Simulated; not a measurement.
Problem. Fm LXXXIII, 18 electrons, occupied as [Ar]. All-electron calculation, non-relativistic Kohn-Sham, LDA (Slater exchange, Perdew-Wang correlation), spin-unpolarised, spherical densities, point nucleus; relativity is left out, which matters for an element this heavy. Program: a radial shooting solver on a logarithmic mesh with Libxc functionals. Some entries of the table are withheld. Estimate them.

orbital,occ.,eigenvalue (hartree),r(max) (bohr)
1s,2,-4658.523,0.01004
2s,2,-1035.882,0.05396
2p,6,(1),0.04170
3s,2,-427.0390,0.1399
3p,6,-419.0571,(2)

Solution. 
(1) 2p eigenvalue (hartree): -1015.912
(2) 3p r(max) (bohr): 0.1302

Cost: the calculation behind this took 0.05 s of wall time on one thread (processor not recorded).
